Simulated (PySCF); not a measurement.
Trends in electronic spectra. Level of theory: TDDFT PBE0/def2-SVPD, vertical, gas phase, core orbitals frozen in the response (PySCF). Geometries: GFN2-xTB; one conformer of each isolated species. Triplets are in the Tamm–Dancoff approximation. Ions are computed without counter-ions or solvent.

Task: Rank by computed lowest singlet excitation energy, highest first.
A. `C=Cc1cc(F)oc(=O)c1`
B. `C[PH2+]C(C)(C)C`
C. `C=CC(=O)OCC`
D. `C/C=C\C1=CCC=C1`

Result: B (8.32 eV), C (4.86 eV), D (4.52 eV), A (4.09 eV).

```csv
SMILES,S1 (eV),f (S1),T1 (eV),LUMO (eV),first f ≥ 0.01 (nm),S1 mainly
C[PH2+]C(C)(C)C,8.32,0.037,7.69,-4.29,149,H→L (97%)
C=CC(=O)OCC,4.86,0.000,3.87,-1.39,193,H→L (97%)
C/C=C\C1=CCC=C1,4.52,0.046,2.60,-0.98,274,H→L (97%)
C=Cc1cc(F)oc(=O)c1,4.09,0.137,2.62,-2.46,303,H→L (94%)
```

H and L stand for HOMO and LUMO.

- `C[PH2+]C(C)(C)C`: Löwdin shares by element: HOMO carbon 40% or more, phosphorus 19% (atoms not listed hold the other 42%); LUMO phosphorus 36%, hydrogen 22% or more, carbon 10% or more (atoms not listed hold the other 33%).
- `C=CC(=O)OCC`: Löwdin shares by element: HOMO oxygen 77%, carbon 17% or more; LUMO carbon 68% or more, oxygen 13% or more (atoms not listed hold the other 20%).
- `C/C=C\C1=CCC=C1`: Löwdin shares by element: HOMO carbon 69% or more (atoms not listed hold the other 31%); LUMO carbon 61% or more (atoms not listed hold the other 39%).
- `C=Cc1cc(F)oc(=O)c1`: Löwdin shares by element: HOMO carbon 50% or more, oxygen 17% or more (atoms not listed hold the other 33%); LUMO carbon 61% or more (atoms not listed hold the other 39%).

Run times: 4 timed runs behind this (TDDFT PBE0/def2-SVPD; inputs of 15 to 20 atoms) needed 27 s to 2 min of wall time each, on one thread of Arm Neoverse V1 or Arm Neoverse V2 (where recorded). Some hosts were shared with other jobs, which can slow a run.
